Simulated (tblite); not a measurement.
Record of a relaxation.

Species: C3H7BO2Si.
Numbering: `[BH2:1][C:2]1=[CH:3][O:4][Si@@H:5]1[O:6][CH3:7]` (hydrogens: H8, H9 on B1; H10 on C3; H11 on Si5; H12, H13, H14 on C7)

Computed with GFN2-xTB (tblite), gas phase: L-BFGS steps from a force-field or distance-geometry start until the largest atomic force falls under 0.01 eV/Å. 12 of its 96 geometries are shown.

Step 0: E = -572.9252 eV, largest atomic force 7.006 eV/Å
```
atom  x, y, z in Å  |  force x, y, z in eV/Å
B1      1.657    1.364    0.106    0.175  -0.368  -0.076
C2      1.210   -0.123    0.155    6.233   2.954  -1.227
C3      1.875   -1.335   -0.030   -3.617   1.976   0.862
O4      0.742   -2.202    0.209    2.222  -1.177  -0.574
Si5    -0.277   -0.929    0.503   -5.625  -1.926  -0.682
O6     -1.421   -0.742   -0.796    1.208  -0.039   2.401
C7     -2.205    0.393   -0.531   -0.984   0.276  -0.105
H8      0.868    2.225    0.329    0.268  -0.384  -0.061
H9      2.770    1.645   -0.154   -0.166  -0.012   0.027
H10     2.890   -1.547   -0.289   -0.237  -0.684   0.059
H11    -0.788   -0.841    1.871   -0.119  -0.273  -0.217
H12    -1.595    1.315   -0.494   -0.267  -0.434   0.162
H13    -2.794    0.269    0.424    0.614   0.233  -0.834
H14    -2.932    0.508   -1.356    0.295  -0.142   0.266
```

Step 9: E = -574.0321 eV, largest atomic force 0.373 eV/Å
```
atom  x, y, z in Å  |  force x, y, z in eV/Å
B1      1.773    1.434    0.098   -0.025  -0.121   0.053
C2      1.304   -0.007    0.189    0.078  -0.104   0.002
C3      1.816   -1.245   -0.014   -0.114  -0.151   0.002
O4      0.799   -2.155    0.121    0.193  -0.186  -0.100
Si5    -0.319   -0.947    0.485    0.110   0.356   0.024
O6     -1.478   -0.790   -0.629   -0.079   0.276   0.134
C7     -2.257    0.383   -0.524   -0.116   0.034  -0.061
H8      0.936    2.232    0.316    0.261   0.139  -0.035
H9      2.871    1.730   -0.188   -0.121  -0.026   0.011
H10     2.782   -1.675   -0.248   -0.061   0.228   0.035
H11    -0.842   -1.023    1.833    0.007  -0.172   0.141
H12    -1.630    1.284   -0.491   -0.094  -0.251  -0.081
H13    -2.849    0.357    0.398   -0.012  -0.017  -0.218
H14    -2.906    0.422   -1.399   -0.026  -0.005   0.093
```

Step 17: E = -574.1130 eV, largest atomic force 0.302 eV/Å
```
atom  x, y, z in Å  |  force x, y, z in eV/Å
B1      1.840    1.429    0.117    0.000   0.018   0.022
C2      1.323    0.007    0.237    0.014   0.041   0.026
C3      1.807   -1.235   -0.019   -0.019   0.038   0.051
O4      0.786   -2.130    0.073    0.238  -0.104  -0.042
Si5    -0.307   -0.914    0.545   -0.087   0.156  -0.156
O6     -1.506   -0.763   -0.524   -0.199   0.116  -0.180
C7     -2.326    0.382   -0.549   -0.023   0.032   0.032
H8      1.098    2.314    0.317   -0.064   0.013   0.087
H9      2.923    1.710   -0.218    0.120  -0.206  -0.045
H10     2.789   -1.629   -0.241   -0.091   0.058  -0.050
H11    -0.805   -1.214    1.865    0.027  -0.017   0.249
H12    -1.694    1.278   -0.553   -0.240  -0.052  -0.040
H13    -2.967    0.400    0.339    0.083   0.023  -0.094
H14    -2.960    0.363   -1.443    0.241  -0.116   0.141
```

Step 26: E = -574.1598 eV, largest atomic force 0.110 eV/Å
```
atom  x, y, z in Å  |  force x, y, z in eV/Å
B1      1.888    1.425    0.147    0.022  -0.003   0.011
C2      1.305    0.037    0.283    0.019   0.009   0.008
C3      1.799   -1.191   -0.014   -0.026   0.021  -0.034
O4      0.797   -2.099    0.053    0.040  -0.037  -0.050
Si5    -0.316   -0.897    0.572   -0.019   0.028   0.006
O6     -1.523   -0.728   -0.484   -0.036   0.011  -0.027
C7     -2.382    0.379   -0.569    0.010   0.001  -0.005
H8      1.217    2.359    0.369    0.036   0.034   0.049
H9      2.980    1.559   -0.248    0.053   0.015  -0.002
H10     2.785   -1.546   -0.271   -0.030  -0.022  -0.015
H11    -0.723   -1.302    1.904   -0.054   0.076   0.059
H12    -1.816    1.312   -0.611    0.008  -0.036  -0.018
H13    -3.043    0.420    0.300   -0.006  -0.072  -0.056
H14    -2.969    0.272   -1.483   -0.017  -0.024   0.074
```

Step 35: E = -574.1865 eV, largest atomic force 0.190 eV/Å
```
atom  x, y, z in Å  |  force x, y, z in eV/Å
B1      1.972    1.426    0.201    0.015  -0.019   0.001
C2      1.309    0.071    0.290    0.061  -0.009  -0.011
C3      1.772   -1.156   -0.058   -0.051   0.019  -0.031
O4      0.758   -2.051    0.012    0.053  -0.090   0.131
Si5    -0.319   -0.851    0.589   -0.070   0.060  -0.009
O6     -1.506   -0.742   -0.494   -0.143   0.125   0.004
C7     -2.424    0.317   -0.587   -0.024   0.010  -0.046
H8      1.396    2.400    0.505    0.021  -0.004   0.027
H9      3.054    1.480   -0.240    0.066   0.073   0.012
H10     2.743   -1.520   -0.356   -0.015  -0.019  -0.015
H11    -0.757   -1.150    1.946    0.051  -0.018  -0.087
H12    -1.896    1.274   -0.654   -0.094  -0.085   0.026
H13    -3.087    0.337    0.285    0.096  -0.030  -0.081
H14    -3.016    0.166   -1.492    0.032  -0.015   0.078
```

Step 43: E = -574.2046 eV, largest atomic force 0.121 eV/Å
```
atom  x, y, z in Å  |  force x, y, z in eV/Å
B1      2.059    1.423    0.236   -0.005   0.011  -0.019
C2      1.323    0.100    0.260    0.028   0.009  -0.068
C3      1.751   -1.140   -0.083    0.011   0.019  -0.006
O4      0.738   -2.025    0.059    0.031  -0.029  -0.056
Si5    -0.323   -0.789    0.585   -0.009   0.017   0.038
O6     -1.512   -0.736   -0.501    0.000   0.121   0.007
C7     -2.477    0.274   -0.607   -0.027  -0.024  -0.011
H8      1.558    2.406    0.627   -0.046  -0.004   0.024
H9      3.139    1.466   -0.214    0.036  -0.025   0.014
H10     2.700   -1.514   -0.433    0.032  -0.052   0.046
H11    -0.755   -1.063    1.944   -0.010   0.004   0.020
H12    -2.003    1.256   -0.694   -0.070  -0.082   0.011
H13    -3.128    0.269    0.271    0.020   0.021  -0.033
H14    -3.068    0.071   -1.501    0.006   0.014   0.033
```

Step 52: E = -574.2139 eV, largest atomic force 0.106 eV/Å
```
atom  x, y, z in Å  |  force x, y, z in eV/Å
B1      2.104    1.420    0.243    0.011   0.005   0.034
C2      1.345    0.113    0.210    0.022   0.005   0.020
C3      1.757   -1.139   -0.110   -0.009  -0.012   0.105
O4      0.731   -2.004    0.059    0.003  -0.068  -0.067
Si5    -0.309   -0.744    0.579   -0.032   0.010  -0.015
O6     -1.499   -0.694   -0.506   -0.044   0.063  -0.008
C7     -2.522    0.256   -0.613   -0.003  -0.009  -0.010
H8      1.612    2.382    0.693   -0.014   0.028  -0.015
H9      3.195    1.456   -0.177    0.041   0.012  -0.024
H10     2.706   -1.544   -0.426   -0.010  -0.003  -0.005
H11    -0.745   -1.003    1.944    0.042   0.026  -0.054
H12    -2.108    1.262   -0.720   -0.020  -0.054   0.011
H13    -3.162    0.231    0.272    0.010  -0.008  -0.038
H14    -3.107    0.009   -1.500    0.003   0.005   0.065
```

Step 60: E = -574.2235 eV, largest atomic force 0.063 eV/Å
```
atom  x, y, z in Å  |  force x, y, z in eV/Å
B1      2.174    1.408    0.276    0.009   0.015   0.004
C2      1.397    0.111    0.211    0.016   0.014  -0.033
C3      1.775   -1.152   -0.102    0.008   0.004   0.023
O4      0.709   -1.980    0.005   -0.003   0.019  -0.007
Si5    -0.294   -0.691    0.529   -0.004   0.009  -0.002
O6     -1.497   -0.630   -0.534   -0.015  -0.035  -0.008
C7     -2.590    0.235   -0.614    0.005   0.004  -0.019
H8      1.672    2.363    0.733    0.016   0.019  -0.014
H9      3.269    1.461   -0.138   -0.012  -0.029   0.006
H10     2.719   -1.592   -0.384   -0.002  -0.001   0.025
H11    -0.695   -0.911    1.909   -0.023  -0.028   0.003
H12    -2.253    1.265   -0.745   -0.014   0.025   0.009
H13    -3.209    0.178    0.284    0.054  -0.033   0.003
H14    -3.177   -0.067   -1.481   -0.037   0.018   0.010
```

Step 69: E = -574.2298 eV, largest atomic force 0.116 eV/Å
```
atom  x, y, z in Å  |  force x, y, z in eV/Å
B1      2.193    1.411    0.277    0.019   0.008  -0.013
C2      1.412    0.115    0.194    0.065   0.021  -0.024
C3      1.787   -1.159   -0.079    0.014   0.035   0.024
O4      0.705   -1.970   -0.016    0.029   0.007  -0.019
Si5    -0.294   -0.668    0.468   -0.011  -0.034   0.011
O6     -1.493   -0.608   -0.600   -0.011  -0.007  -0.048
C7     -2.611    0.228   -0.605   -0.012   0.014  -0.022
H8      1.680    2.377    0.710    0.069  -0.079  -0.050
H9      3.303    1.448   -0.106   -0.077  -0.003   0.037
H10     2.737   -1.625   -0.294   -0.015   0.045   0.015
H11    -0.697   -0.885    1.847   -0.050  -0.011   0.022
H12    -2.313    1.269   -0.728    0.015   0.037   0.031
H13    -3.167    0.126    0.328   -0.032   0.009  -0.014
H14    -3.242   -0.060   -1.447   -0.001  -0.042   0.049
```

Step 78: E = -574.2347 eV, largest atomic force 0.030 eV/Å
```
atom  x, y, z in Å  |  force x, y, z in eV/Å
B1      2.236    1.404    0.285    0.013   0.019   0.005
C2      1.418    0.135    0.185    0.030   0.001   0.005
C3      1.794   -1.142   -0.066   -0.006   0.000   0.004
O4      0.706   -1.947   -0.041    0.018  -0.021  -0.006
Si5    -0.298   -0.644    0.422    0.000   0.001   0.023
O6     -1.493   -0.574   -0.650    0.006  -0.005  -0.001
C7     -2.647    0.212   -0.600   -0.011   0.001  -0.011
H8      1.762    2.389    0.708   -0.007  -0.009  -0.014
H9      3.351    1.398   -0.074   -0.002  -0.008   0.003
H10     2.751   -1.610   -0.235   -0.003   0.010  -0.009
H11    -0.723   -0.866    1.797   -0.021  -0.001  -0.005
H12    -2.397    1.267   -0.721    0.002   0.015  -0.006
H13    -3.163    0.082    0.353   -0.008  -0.008   0.006
H14    -3.297   -0.104   -1.415   -0.009   0.004   0.007
```

Step 86: E = -574.2352 eV, largest atomic force 0.018 eV/Å
```
atom  x, y, z in Å  |  force x, y, z in eV/Å
B1      2.230    1.405    0.281    0.001   0.010   0.003
C2      1.417    0.132    0.194    0.018   0.003  -0.002
C3      1.797   -1.143   -0.063   -0.006   0.001   0.000
O4      0.712   -1.951   -0.037    0.006  -0.010  -0.004
Si5    -0.299   -0.652    0.428    0.000   0.001   0.008
O6     -1.492   -0.579   -0.648   -0.008   0.009  -0.003
C7     -2.641    0.216   -0.598    0.002   0.002  -0.007
H8      1.750    2.392    0.690    0.000   0.000  -0.009
H9      3.346    1.397   -0.076   -0.007  -0.005   0.009
H10     2.756   -1.602   -0.242   -0.014  -0.001  -0.003
H11    -0.741   -0.880    1.795    0.000  -0.002   0.006
H12    -2.383    1.270   -0.718   -0.004  -0.002   0.001
H13    -3.160    0.088    0.354    0.007  -0.004  -0.005
H14    -3.294   -0.093   -1.414    0.003  -0.002   0.008
```

Step 95: E = -574.2356 eV, largest atomic force 0.010 eV/Å
```
atom  x, y, z in Å  |  force x, y, z in eV/Å
B1      2.238    1.404    0.286   -0.001   0.001  -0.010
C2      1.421    0.133    0.200    0.003  -0.003   0.001
C3      1.796   -1.142   -0.063   -0.002  -0.002   0.003
O4      0.710   -1.947   -0.040    0.001   0.000  -0.004
Si5    -0.297   -0.645    0.429   -0.002   0.001   0.002
O6     -1.483   -0.560   -0.654   -0.003  -0.001   0.000
C7     -2.645    0.214   -0.597   -0.004   0.000  -0.003
H8      1.756    2.399    0.673   -0.002  -0.002   0.001
H9      3.357    1.387   -0.057    0.007   0.000   0.007
H10     2.753   -1.605   -0.250   -0.002   0.005  -0.001
H11    -0.748   -0.882    1.793    0.002   0.001   0.002
H12    -2.407    1.272   -0.721    0.005   0.001   0.005
H13    -3.156    0.078    0.357    0.004   0.002  -0.001
H14    -3.297   -0.107   -1.409   -0.005  -0.004  -0.002
```

Task: Summarise the path.

Result: The energy falls by 30.22 kcal/mol from step 0 to step 95; nine tenths of that is first reached at step 17. It falls at every step. The largest force goes from 7.006 to 0.010 eV/Å. Among the bonds C2–Si5 changes most, from 1.727 to 1.901 Å; the atoms move by 0.522 Å rms after alignment.

Task: Follow the three bonds and two angles with the largest change from start to end.

Result: 
```
step  E above end (kcal/mol)  largest force (eV/Å)  C2–Si5 (Å)  Si5–O6 (Å)  C3–O4 (Å)  Si5–O6–C7 (°)  O4–C3–H10 (°)
   0                   30.22                 7.006       1.727       1.741      1.447          108.2          131.7
   4                    7.98                 0.668       1.855       1.615      1.364          115.0          120.3
   8                    5.20                 0.437       1.891       1.618      1.373          115.3          114.2
  12                    3.82                 0.277       1.895       1.615      1.358          116.0          116.1
  17                    2.83                 0.302       1.898       1.614      1.361          121.3          117.1
  21                    2.04                 0.187       1.902       1.619      1.356          124.1          117.0
  25                    1.78                 0.119       1.892       1.614      1.353          125.0          117.8
  29                    1.62                 0.184       1.895       1.610      1.353          126.5          117.6
  33                    1.31                 0.212       1.892       1.610      1.352          125.0          117.6
  37                    1.00                 0.124       1.900       1.611      1.355          126.3          117.6
  41                    0.78                 0.127       1.900       1.611      1.352          125.8          117.7
  45                    0.64                 0.102       1.900       1.611      1.353          126.3          117.6
  50                    0.54                 0.102       1.899       1.611      1.351          127.4          117.3
  54                    0.43                 0.101       1.900       1.609      1.354          128.8          117.9
  58                    0.31                 0.107       1.899       1.606      1.353          130.3          117.5
  62                    0.26                 0.066       1.900       1.608      1.354          130.1          117.4
  66                    0.20                 0.068       1.900       1.609      1.353          129.2          117.0
  70                    0.10                 0.113       1.898       1.607      1.354          128.2          117.1
  74                    0.04                 0.049       1.901       1.608      1.353          127.9          117.1
  78                    0.02                 0.030       1.900       1.607      1.354          127.9          117.3
  83                    0.01                 0.014       1.901       1.608      1.353          127.8          117.5
  87                    0.01                 0.019       1.901       1.608      1.353          127.7          117.5
  91                    0.00                 0.022       1.901       1.608      1.353          127.9          117.3
  95                    0.00                 0.010       1.901       1.608      1.353          128.0          117.4
```

What follows is the cost of the whole relaxation. Hardware: an Arm Neoverse V1 with one thread, shared host with 32 logical CPUs at a one-minute load of 5.2. Cost: 0.54 s.
